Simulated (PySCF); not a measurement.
## Energy of At²⁺ (astatine, charge +2) between two integer charges

The 6p alpha orbital of [Xe] 4f14 5d10 6s2 6p3 is emptied in steps (occupation f), with all orbitals relaxed, ending at [Xe] 4f14 5d10 6s2 6p2. All numbers are calculated (PySCF 2.14, a scalar-relativistic core potential, in aug-cc-pVDZ-PP with ECP60MDF). The exact energy is a straight line in f; departures are measured from the line between the end points of the same method.

| f | UHF (eV) | LDA (eV) | PBE (eV) | PBE0 (eV) | r2SCAN (eV) | LC-wPBE (eV) | BHandHLYP (eV) | wB97X (eV) | HSE06 (eV) |
| --- | --- | --- | --- | --- | --- | --- | --- | --- | --- |
| 1 | 0.000 | 0.000 | 0.000 | 0.000 | 0.000 | 0.000 | 0.000 | 0.000 | 0.000 |
| 0.75 | 0.075 | -0.879 | -0.854 | -0.622 | -0.800 | -0.108 | -0.410 | -0.168 | -0.702 |
| 0.5 | 0.099 | -1.174 | -1.138 | -0.827 | -1.054 | -0.140 | -0.547 | -0.227 | -0.935 |
| 0.25 | 0.073 | -0.881 | -0.852 | -0.618 | -0.780 | -0.101 | -0.410 | -0.172 | -0.701 |
| 0 | 0.000 | 0.000 | 0.000 | 0.000 | 0.000 | 0.000 | 0.000 | 0.000 | 0.000 |

For BHandHLYP, how does the orbital energy at f = 1 compare with the removal energy?

−ε = 26.419 eV against a total-energy difference of 28.605 eV. By Janak's theorem ε = ∂E/∂f, so the gap between them reflects the curvature. Along the path −ε is 27.511 (f = 0.75), 28.604 (f = 0.5), 29.698 (f = 0.25) eV.

| method | E(f=0) − E(f=1) (eV) | −ε at f=1 (eV) | −ε at f=0.5 (eV) |
| --- | --- | --- | --- |
| UHF | 28.206 | 28.613 | 28.201 |
| LDA | 28.833 | 24.155 | 28.828 |
| PBE | 28.619 | 24.062 | 28.625 |
| PBE0 | 28.728 | 25.404 | 28.740 |
| r2SCAN | 28.860 | 24.552 | 28.916 |
| LC-wPBE | 28.775 | 28.187 | 28.792 |
| BHandHLYP | 28.605 | 26.419 | 28.604 |
| wB97X | 28.351 | 27.461 | 28.341 |
| HSE06 | 28.687 | 24.945 | 28.689 |

Reference removal energy between the ground levels: 26.58 ± 0.05 eV (semi-empirical (NIST evaluation); NIST Atomic Spectra Database, ionization energies). The calculation has no spin-orbit coupling. UHF lacks correlation.

Cost: 9 timed runs behind this needed 0.06 to 4.2 s of wall time each (median 2.1 s), on one thread of Arm Neoverse V2. The hosts were shared with other jobs.
